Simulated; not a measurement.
`O[Si](O)(O)[SeH]` and `CO[Si](O)(O)O` differ in one atom or group.

PBE0-D4/def2-TZVP geometries, multiplicity 1. Each molecule was computed in one conformer, which needn't be the lowest.

Scalar relativity is left out up to krypton.

```tsv
property	`O[Si](O)(O)[SeH]`
zero-point energy (PBE0-D4/def2-TZVP) / kJ/mol	136.7
HOMO–LUMO gap (PBE0/def2-TZVPP) / eV	7.27
size of the dipole moment (ωB97M-V/def2-TZVPP) / D	1.90
ideal-gas entropy at 298 K and 1 bar (rigid rotor, harmonic PBE0-D4/def2-TZVP) / J/(mol·K)	367
LUMO energy (PBE/def2-TZVPP) / eV	-0.70
HOMO–LUMO gap (B3LYP/def2-TZVPP) / eV	6.67
```

(1) Give the same properties after the change, and the shifts. (Estimate.)

Answers

(1) The program gave:
```csv
property,`CO[Si](O)(O)O`,shift
zero-point energy (PBE0-D4/def2-TZVP) / kJ/mol,226.8,90.1
HOMO–LUMO gap (PBE0/def2-TZVPP) / eV,8.72,1.45
size of the dipole moment (ωB97M-V/def2-TZVPP) / D,0.24,-1.66
"ideal-gas entropy at 298 K and 1 bar (rigid rotor, harmonic PBE0-D4/def2-TZVP) / J/(mol·K)",388,21
LUMO energy (PBE/def2-TZVPP) / eV,-0.46,0.24
HOMO–LUMO gap (B3LYP/def2-TZVPP) / eV,8.09,1.42
```

With PBE0 the HOMO falls by 1.19 eV and the LUMO rises by 0.25 eV, so the gap widens by about 1.44 eV. PBE moves the HOMO by -0.74 eV and ωB97M-V by -1.46 eV. The zero-point energy changes by 90.1 kJ/mol with +9 modes. Dipoles are sizes alone; their direction can turn. Modes under 60 cm⁻¹, often nearly free rotors, make the harmonic entropy too high.

B3LYP here is the variant with VWN-RPA as its local correlation; programs differ in this.

Spin–orbit coupling is left out; it splits and shifts lone-pair levels of the heavy atoms by tenths of an eV.

Positive LUMOs are unbound, so they and the gaps depend on the basis.

Wall times of runs on species here (9 to 12 atoms): PBE0-D4/def2-TZVPP single point (2 runs), 3.4 to 3.6 s each; B97M-V/def2-TZVPP single point (2 runs), 9.5 to 11 s each; wB97M-V/def2-TZVPP single point (2 runs), 13 to 14 s each; PBE0-D4/def2-TZVP relaxation (2 runs), 25 to 40 s each; PBE0-D4/def2-TZVP vibrational analysis (2 runs), 2.5 to 3.2 min each. They ran on 4 threads of Arm Neoverse V1 or Arm Neoverse V2. The hosts were shared, so the times are rough. The program was a development build.
